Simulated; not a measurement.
Reaction (hydrogenolysis of a C–Se bond): `N#CC[SeH]` + H₂ → `CC#N` + H₂Se

Isolated molecules relaxed with PBE0-D4/def2-TZVP; ΔE leaves out vibrations. CCSD(T)/CBS adds triple-zeta CCSD(T) − MP2 to the extrapolated MP2 energy (def2 sets, frozen cores). This one scheme is used for every species. DFT in def2-TZVPP. B3LYP here is the variant with VWN-RPA as its local correlation; programs differ in this. HSE06 is defined as in plane-wave codes. For Se outer-core shells are correlated without core-valence functions, which leaves a few kJ/mol of doubt a bond. Scalar relativity is left out up to krypton. One conformer a species, not always the lowest.

`N#CC[SeH]`:

Cartesian coordinates in Å:
```
N 1.007 -1.508 -1.760
C 0.690 -0.754 -0.953
C 0.279 0.188 0.061
Se -1.613 -0.134 0.509
H 0.392 1.205 -0.315
H 0.888 0.054 0.955
H -1.643 0.948 1.502
```

H₂:

Cartesian coordinates in Å:
```
H 0.295 0.213 -0.082
H -0.295 -0.213 0.082
```

`CC#N`:

Cartesian coordinates in Å:
```
C -0.390 -0.289 -0.037
C 0.771 0.571 0.073
N 1.692 1.252 0.160
H -0.084 -1.336 -0.039
H -1.062 -0.121 0.806
H -0.927 -0.077 -0.963
```

H₂Se:

```xyz
3

Se    0.493   -0.316    0.354
H    -0.008    1.061    0.298
H    -0.484   -0.745   -0.653
```

CCSD(T)/CBS gives -84.2 kJ/mol.

Problem. Another level gave -109.9 kJ/mol. Which?
A. B3LYP-D4/def2-TZVPP
B. HF/def2-TZVPP
C. LC-ωPBE/def2-TZVPP
D. HSE06/def2-TZVPP

Solution. B. HF/def2-TZVPP -109.9, HSE06 -91.5, B3LYP-D4 -84.6, LC-ωPBE -95.6 kJ/mol.

Largest T1 diagnostic among the species: 0.012.

From PBE to PBE0 (25 % exact exchange), in def2-TZVPP and without D4, ΔE moves by −6.0 kJ/mol. In def2-TZVPP, CCSD(T) changes the Hartree–Fock value by +25.7 kJ/mol (the triples alone add +5.7 kJ/mol) and MP2 changes it by +33.0 kJ/mol. Leaving LDA and LC-ωPBE aside and taking each functional with its dispersion term where it has one, the values, not all of them listed here, spread over 20.2 kJ/mol, from B97M-V to revPBE-D4.

CCSD(T)/CBS has its own doubt, a few kJ/mol and more with outer-core shells, so smaller differences from it don't rank the levels.

Wall times of runs on species here (2 to 7 atoms): revPBE-D4/def2-TZVPP single point (4 runs), 0.1 to 2 s each; PBE-D4/def2-TZVPP single point (4 runs), 0.1 to 2.4 s each; LC-wPBE/def2-TZVPP single point (3 runs), 0.6 to 2.5 s each; B97M-V/def2-TZVPP single point (4 runs), 0.15 to 11 s each; CCSD(T)/def2-TZVPP single point (4 runs), 0.1 to 77 s each; PBE0-D4/def2-TZVP vibrational analysis (4 runs), 0.15 to 93 s each. They ran on 2 to 4 threads of various AMD EPYC, Arm Neoverse and Intel Xeon processors (where recorded). Some hosts were shared, so the times are rough. The program was a development build.
